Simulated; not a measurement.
Fm4+, 96 electrons, occupied as [Rn] 5f10. Method: Dirac Kohn-Sham, relativistic LDA (MacDonald-Vosko exchange, VWN5 correlation), spin-unpolarised, spherical densities, finite nucleus; open shells fill j = l - 1/2 first; Fermi nuclear charge, rms radius 5.89 fm (estimated from 0.836 A^(1/3) + 0.57 fm); computed with a radial shooting solver on a logarithmic mesh with Libxc functionals.

Spin-orbit splittings of the eigenvalues, e(l+1/2) - e(l-1/2), with zeta = 2 splitting/(2l+1) and mean radii in bohr:

shell  occ.  splitting (eV)  zeta (eV)  <r> j=l-1/2  <r> j=l+1/2
2p        6            5745       3830      0.03974      0.05106
3p        6            1354      903.0       0.1214       0.1416
3d       10           262.2      104.9       0.1214       0.1272
4p        6           368.3      245.5       0.2770       0.3156
4d       10           65.84      26.33       0.3089       0.3200
4f       14           18.38      5.250       0.3024       0.3077
5p        6           96.27      64.18       0.5850       0.6658
5d       10           14.41      5.764       0.7257       0.7531
5f       10           2.205     0.6301        1.013        1.040
6p        6           16.60      11.07        1.348        1.573

The calculation behind this needed 0.18 s of wall time on one thread (processor not recorded).
